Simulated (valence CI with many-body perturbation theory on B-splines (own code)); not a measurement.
# Bk⁸³⁺: one-electron terms

Calculated by relativistic CI+MBPT: four valence electrons over a frozen Dirac-Fock core [Ne], a basis of 11 s, 11 p, 9 d, 7 f, 5 g, 2 h, 1 i functions for each j, with the one-electron correlation potential Σ1 (screened to all orders), the two-electron term Σ2, the three-electron term Σ3, Breit, model QED; selected single and double excitations, second order for the rest (own B-spline code, finite nucleus).

The last digits are not significant, and no measured levels were compared; by estimate large intervals hold to a few tenths of a per cent, small ones and those within an open d or f shell to about a per cent.

These are the spectroscopic orbitals of the CI (the correlating ones are not listed), shaped by the core and the other valence electrons. h is the expectation value of the core's Dirac-Fock operator, without the valence repulsion; Σ1 is computed up to l = 3 at one energy for each symmetry, that of its lowest orbital but kept below the first core excitation, so for empty shells it is not the orbital's own correlation shift; Breit and QED include the response of the core.

```csv
Orbital,h (hartree),Σ1 (cm⁻¹),Breit (cm⁻¹),QED (cm⁻¹),⟨r⟩ (bohr)
3s1/2,-512.29,-8816,134725,119726,0.1273
4s1/2,-275.68,-2963,51206,47567,0.2388
5s1/2,-171.48,-1359,24098,23168,0.3867
6s1/2,-116.77,-741,13385,12986,0.5699
3p1/2,-503.04,-11933,227244,21464,0.1182
4p1/2,-271.88,-3979,86605,8461,0.2312
5p1/2,-169.6,-1838,40647,4151,0.3801
6p1/2,-115.7,-1006,22643,2336,0.5645
3p3/2,-450.64,-8354,101195,24572,0.1341
4p3/2,-250.47,-3025,40177,10046,0.2525
5p3/2,-158.88,-1448,23225,5040,0.4069
6p3/2,-109.6,-809,13181,2879,0.5967
3d3/2,-440.82,-11165,93437,-1417,0.1135
4d3/2,-246.72,-3274,34892,-156,0.2335
5d3/2,-157.05,-1479,16761,5.5,0.3892
3d5/2,-429.86,-8608,44128,3791,0.1181
4d5/2,-242,-2495,15956,1935,0.2392
5d5/2,-154.62,-1131,7987,1054,0.3961
4f5/2,-240.13,-2564,3505,-659,0.2068
5f5/2,-153.68,-1258,2416,-334,0.3647
4f7/2,-238.07,-2295,1228,444,0.2097
5f7/2,-152.62,-1114,833,232,0.3680
5g7/2,-152.46,,82.0,-182,0.3224
5g9/2,-151.84,,22.6,141,0.3245
```

Among the shells of the start configuration 3s2 3p2, Σ1 is largest in size for 3p1/2, where it is 0.011 % of h.

Lowest root of each symmetry, sizes in configuration state functions:

| J | Parity | Roots | Reference | Variational | Second order | Change by selected CI (cm⁻¹) | Change by second order (cm⁻¹) |
| --- | --- | --- | --- | --- | --- | --- | --- |
| 0 | even | 8 | 34 | 15653 | 22285 | -19563 | 0 |
| 1 | even | 11 | 65 | 39222 | 83601 | -16405 | -4 |
| 2 | even | 16 | 89 | 39998 | 89511 | -17284 | -33 |
| 3 | even | 10 | 64 | 39987 | 85519 | -21712 | -34 |
| 4 | even | 6 | 44 | 39996 | 145100 | -18933 | -38 |
| 5 | even | 2 | 17 | 22844 | 75524 | -17512 | -15 |
| 0 | odd | 5 | 30 | 13869 | 23701 | -14969 | -2 |
| 1 | odd | 10 | 79 | 38132 | 59786 | -19143 | -3 |
| 2 | odd | 11 | 96 | 40000 | 73116 | -16196 | -16 |
| 3 | odd | 7 | 83 | 39980 | 104070 | -20739 | -23 |
| 4 | odd | 2 | 54 | 31942 | 87286 | -16010 | -9 |
| 5 | odd | 1 | 26 | 19746 | 78759 | -23742 | -20 |

The run behind this took 3.4 min of wall time on one thread of Arm Neoverse V1. The host was shared with other jobs.
